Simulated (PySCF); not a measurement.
Structure and specific rotation at 589.3 nm (origin-invariant length gauge)

Computed, not measured: TDDFT BHandHLYP/def2-SVPD circular dichroism and optical rotation, one conformer, gas phase in PySCF. Geometry: GFN2-xTB.

Each molecule in one low-energy conformer. The parent is C[C@@]1(CF)C[C@]1(F)Br.

The molecule is flexible and this is one conformer; a measurement averages over conformers. The calculation is non-relativistic, which matters for the atoms heavier than Zn.

(1) How does the specific rotation at 589.3 nm (origin-invariant length gauge) change along this series?
- C[C@@]1(CF)C[C@]1(F)Br (base)
- C[C@]1(CF)C[C@]1(F)Br (diastereomer)

Answers

(1) 
```tsv
molecule	[α]589 (deg dm⁻¹ (g/mL)⁻¹)	S1 (eV)	R(S1), velocity form (10⁻⁴⁰ esu² cm²)
C[C@@]1(CF)C[C@]1(F)Br	+15.4	6.02	-1.2
C[C@]1(CF)C[C@]1(F)Br	+19.8	6.08	-2.2
```
The specific rotation at 589.3 nm (origin-invariant length gauge) is lowest for C[C@@]1(CF)C[C@]1(F)Br and highest for C[C@]1(CF)C[C@]1(F)Br.

Run times: two timed runs behind this (inputs of 15 atoms) took 3.3 min of wall time each, on one thread of Arm Neoverse N1. The hosts were shared with other jobs.
